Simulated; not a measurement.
Harmonic frequencies (cm⁻¹) at PBE0-D4/def2-TZVP from the program: 243, 250, 343, 478, 568, 654, 661, 789, 809, 926, 969, 998, 1081, 1581, 2229, 2235, 2712, 3226.

Each molecule was computed in one conformer, which needn't be the lowest.

(1) Which molecule is it?
A. `C#CS[SiH3]`
B. `FB1[CH2][AlH][Se]1`
C. `SC1=C[SiH2]1`
D. `S[SiH]1C=C1`

Answers

(1) C.

Wall times of runs on species here: PBE0-D4/def2-TZVP vibrational analysis (4 runs), 2.1 to 4.1 min each. They ran on 2 to 4 threads of various Arm Neoverse and Intel Xeon processors. Shared hosts; development build.
